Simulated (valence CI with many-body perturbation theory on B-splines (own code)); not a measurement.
# Which ion has this spectrum?

A relativistic CI+MBPT calculation for an atom or ion with 50 electrons gives these levels (cm⁻¹):

```tsv
J	Parity	E	g
4	even	0	0.80
2	even	60571	0.85
0	even	198788	
5	even	350113	0.95
4	even	383089	0.94
1	even	400318	0.29
6	even	407015	0.96
7	even	412673	0.97
3	even	416407	0.93
8	even	416478	0.98
2	even	421076	0.79
3	even	429990	1.07
2	even	446813	1.25
5	even	468969	1.03
```

The energies are calculated, and their last digits are not significant.

Task: Which is it?
A. Lv66+
B. Fl64+
C. Ts67+
D. Rg61+

Result: B. Fl64+, ground level (4f5/2^4) J=4.

Time and hardware: the calculation behind this took 85 s of wall time on one thread of Intel Xeon at 2.3 GHz. The host was shared with other jobs, which can slow a run.
